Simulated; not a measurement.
Reactions of `C[N]([SiH3])[GeH3]`.

Computed with an electronic-structure code on PBE0-D4/def2-TZVP structures; ΔE is electronic, products minus reactants. CBS: MP2 limit from def2 TZ/QZ plus the TZ coupled-cluster correction, frozen cores. This one scheme is used for every species. Double bonds are as drawn, so ΔE can hold a change between cis and trans. Functionals use def2-TZVPP. B3LYP here is the variant with VWN-RPA as its local correlation; programs differ in this. Elements past krypton have def2 core potentials. For Ge, Te outer-core shells are correlated without core-valence functions, which leaves a few kJ/mol of doubt a bond. Scalar relativity is left out up to krypton. One conformer a species, not always the lowest.

| reaction | MP2/CBS(def2) (kcal/mol) | B3LYP-D4 (kcal/mol) | ωB97X-V (kcal/mol) | CCSD(T)/CBS(def2) (kcal/mol) |
| --- | --- | --- | --- | --- |
| `C[N]([SiH3])[GeH3]` + `N=CBO` → `OB/C=[N]/[GeH3]` + `CN[SiH3]` | 6.1 | 4.5 | 5.5 | 6.1 |
| `C[N]([SiH3])[GeH3]` + `F[SiH](F)S` → `F[SiH](F)[S][GeH3]` + `CN[SiH3]` | -10.6 | -11.5 | -11.0 | -10.4 |
| `C[N]([SiH3])[GeH3]` + `[GeH3][TeH]` → `[GeH3][Te][GeH3]` + `CN[SiH3]` | -16.0 | -15.1 | -14.1 | -14.6 |
| `C[N]([SiH3])[GeH3]` + `[CH3][GeH2][Cl]` → `[CH3][GeH]([SiH3])[Cl]` + `C[NH][GeH3]` | 10.6 | 8.3 | 8.9 | 9.2 |
| `C[N]([SiH3])[GeH3]` + `NC(=O)S` → `O=C(S)[NH][GeH3]` + `CN[SiH3]` | -3.8 | -4.1 | -4.4 | -3.9 |
| `C[N]([SiH3])[GeH3]` + `C=C[SiH](O)O[SiH2]O` → `C=C[Si@@H](O)O[Si@@H](C)O` + `[SiH3][NH][GeH3]` | -22.6 | -21.7 | -22.0 | -22.3 |
| `C[N]([SiH3])[GeH3]` + `C[O][Al]([OH])[F]` → `C[O][Al]([F])[O][SiH3]` + `C[NH][GeH3]` | -11.5 | -12.8 | -12.6 | -12.2 |
| `C[N]([SiH3])[GeH3]` + `C/C(Cl)=C/F` → `C/C(Cl)=C(\F)[SiH3]` + `C[NH][GeH3]` | 14.7 | 13.6 | 13.5 | 14.0 |
| `C[N]([SiH3])[GeH3]` + `N=C(F)F` → `FC(F)=N[SiH3]` + `C[NH][GeH3]` | 1.4 | 0.7 | 0.8 | 1.7 |
| `C[N]([SiH3])[GeH3]` + `N[SiH2]S` → `N[SiH]([SiH3])S` + `C[NH][GeH3]` | 15.7 | 12.6 | 12.8 | 13.7 |

Largest T1 diagnostic: 0.015, for `NC(=O)S`.

Wall-clock times of runs on species here (5 to 18 atoms): PBE0-D4/def2-TZVPP single point (24 runs), 1.4 to 20 s each on 2 to 4 threads, plus one NVIDIA H100 GPU for 4 of the runs; PBE0-D4/def2-TZVP vibrational analysis (17 runs), 53 s to 9.5 min each on 2 to 4 threads. They ran on various AMD EPYC, Arm Neoverse and Intel Xeon processors (where recorded). Some hosts and some GPUs were shared, and the program was a development build.
